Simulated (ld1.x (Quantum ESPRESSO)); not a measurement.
**Building the TM potential for lanthanum (La) (LDA (PZ), scalar-relativistic).**

The input file (ld1.x (Quantum ESPRESSO) 7.5):

```
&input
   title='La', zed=57., rel=1, dft='PZ', iswitch=3,
   config='[Xe] 4f0 5d1 6s0 6p0',
   nld=4, rlderiv=4.35, eminld=-6.0, emaxld=5.0, deld=0.02
 /
 &inputp
   pseudotype=2, tm=.true., lloc=0,
   nlcc=.false.,
   file_pseudopw='La.UPF', file_wfcaegen='ae.wfc', file_wfcncgen='nc.wfc', file_beta='beta', file_chi='chi'
 /
4
5P  2  1   6.00   0.00  2.80  2.80  0.0
5D  3  2   1.00   0.00  4.00  4.00  0.0
4F  4  3   0.00   0.00  0.85  0.85  0.0
5S  1  0   2.00   0.00  2.20  2.20  0.0
 &test
   configts(1)='4f0 5s2 5p6 5d1 6s0 6p0'
 /
```

Command:

```bash
ld1.x < La.in > La.out
```

The program printed (shortened: banner, matrices, multipoles, cross overlaps and the repeated all-electron block are left out):

```
Program LD1 v.7.5
     --------------------------- All-electron run ----------------------------

     La
     scalar relativistic calculation

     atomic number is 57.00
     dft =PZ   lsd =0 sic =0 latt =0  beta=0.20 tr2=1.0E-14
     Exchange-correlation= PZ
                           (   1   1   0   0   0   0   0)
     mesh =1253 r(mesh) = 100.17801 a.u. xmin = -7.00 dx = 0.01250
     1 Ry =  13.60569312 eV, c = 137.03599908

     n l     nl                  e(Ry)          e(Ha)          e(eV)
     1 0     1S 1( 2.00)     -2846.2446     -1423.1223    -38725.1309
     2 0     2S 1( 2.00)      -453.9704      -226.9852     -6176.5816
     2 1     2P 1( 6.00)      -407.1791      -203.5895     -5539.9535
     3 0     3S 1( 2.00)       -97.8100       -48.9050     -1330.7734
     3 1     3P 1( 6.00)       -82.8670       -41.4335     -1127.4629
     4 0     4S 1( 2.00)       -20.4790       -10.2395      -278.6309
     4 1     4P 1( 6.00)       -15.6148        -7.8074      -212.4497
     3 2     3D 1(10.00)       -61.3399       -30.6700      -834.5719
     5 0     5S 1( 2.00)        -3.8047        -1.9024       -51.7657
     5 1     5P 1( 6.00)        -2.5783        -1.2892       -35.0797
     4 2     4D 1(10.00)        -8.5744        -4.2872      -116.6612
     4 3     4F 1( 0.00)        -1.2727        -0.6364       -17.3160
     5 2     5D 1( 1.00)        -1.0927        -0.5463       -14.8669
     6 0     6S 1( 0.00)        -1.0060        -0.5030       -13.6874
     6 1     6P 1( 0.00)        -0.7315        -0.3657        -9.9523

     final scf error:  5.0E-15 reached in  31 iterations

     Etot =  -16972.474675 Ry,   -8486.237338 Ha, -230922.281969 eV

     Ekin =   17949.320575 Ry,    8974.660287 Ha,  244212.947505 eV
     Encl =  -41035.589128 Ry,  -20517.794564 Ha, -558317.632801 eV
     Eh   =    6506.454928 Ry,    3253.227464 Ha,   88524.829073 eV
     Exc  =    -392.661050 Ry,    -196.330525 Ha,   -5342.425746 eV

     normalization and overlap integrals

     s(1S/1S) =  1.000000  <r> =   0.0251  <r2> =    0.0009  r(max) =   0.0161
     s(2S/2S) =  1.000000  <r> =   0.1075  <r2> =    0.0136  r(max) =   0.0914
     s(2P/2P) =  1.000000  <r> =   0.0943  <r2> =    0.0108  r(max) =   0.0729
     s(3S/3S) =  1.000000  <r> =   0.2856  <r2> =    0.0932  r(max) =   0.2610
     s(3P/3P) =  1.000000  <r> =   0.2835  <r2> =    0.0932  r(max) =   0.2546
     s(4S/4S) =  1.000000  <r> =   0.6545  <r2> =    0.4834  r(max) =   0.6108
     s(4P/4P) =  1.000000  <r> =   0.6935  <r2> =    0.5469  r(max) =   0.6341
     s(3D/3D) =  1.000000  <r> =   0.2601  <r2> =    0.0798  r(max) =   0.2111
     s(5S/5S) =  1.000000  <r> =   1.5500  <r2> =    2.6975  r(max) =   1.4112
     s(5P/5P) =  1.000000  <r> =   1.7876  <r2> =    3.6114  r(max) =   1.5792
     s(4D/4D) =  1.000000  <r> =   0.7679  <r2> =    0.6841  r(max) =   0.6750
     s(4F/4F) =  1.000000  <r> =   1.1481  <r2> =    1.7246  r(max) =   0.7460
     s(5D/5D) =  1.000000  <r> =   2.5834  <r2> =    7.6840  r(max) =   2.1586
     s(6S/6S) =  1.000000  <r> =   3.6986  <r2> =   15.2499  r(max) =   3.3853
     s(6P/6P) =  1.000000  <r> =   4.4307  <r2> =   21.9350  r(max) =   4.0328

     ------------------------ End of All-electron run ------------------------

     --------------------- Generating NC pseudopotential ---------------------

      Generating local pot.: lloc=0, matching radius rcloc =   2.2000

      Wfc   5P  rcut= 2.807  Using Troullier-Martins method

      Wfc   5D  rcut= 3.983  Using Troullier-Martins method

      Wfc   4F  rcut= 0.845  Using Troullier-Martins method

     ------------------- End of pseudopotential generation -------------------

     Computing logarithmic derivative in   4.37418
     Computing logarithmic derivative in   4.37418
     Computing the partial wave expansion
       no projector for channel:   0
     R is outside the sphere for l=    1 j= 0.00
     R is outside the sphere for l=    2 j= 0.00
     R is outside the sphere for l=    3 j= 0.00

     ---------------------- Testing the pseudopotential ----------------------

     La
     scalar relativistic calculation

     atomic number is 57.00   valence charge is 11.00
     dft =PZ   lsd =0 sic =0 latt =0  beta=0.20 tr2=1.0E-14
     mesh =1253 r(mesh) = 100.17801 xmin = -7.00 dx = 0.01250

     n l     nl             e AE (Ry)        e PS (Ry)    De AE-PS (Ry)
     4 3     4F   1( 0.00)       -1.27271       -1.27219       -0.00051
     1 0     5S   1( 2.00)       -3.80471       -3.80471        0.00000
     2 1     5P   1( 6.00)       -2.57831       -2.57831        0.00000
     3 2     5D   1( 1.00)       -1.09270       -1.09270        0.00000
     2 0     6S   1( 0.00)       -1.00601       -1.06335        0.05734  !
     3 1     6P   1( 0.00)       -0.73148       -0.73828        0.00680  !

     eps = 6.4E-15  iter = 14

     Etot =  -16972.474675 Ry,   -8486.237338 Ha, -230922.281969 eV
     Etotps =   -62.241667 Ry,     -31.120834 Ha,    -846.841023 eV

     Ekin =      14.435636 Ry,       7.217818 Ha,     196.406830 eV
     Encl =    -110.299280 Ry,     -55.149640 Ha,   -1500.698149 eV
     Ehrt =      40.342782 Ry,      20.171391 Ha,     548.891517 eV
     Ecxc =      -7.400751 Ry,      -3.700376 Ha,    -100.692350 eV
     Epseu=       0.679945 Ry,       0.339973 Ha,       9.251129 eV

     ---------------------- End of pseudopotential test ----------------------
```

Generation and configuration tests took about 3.4 s on one core of a shared server CPU.
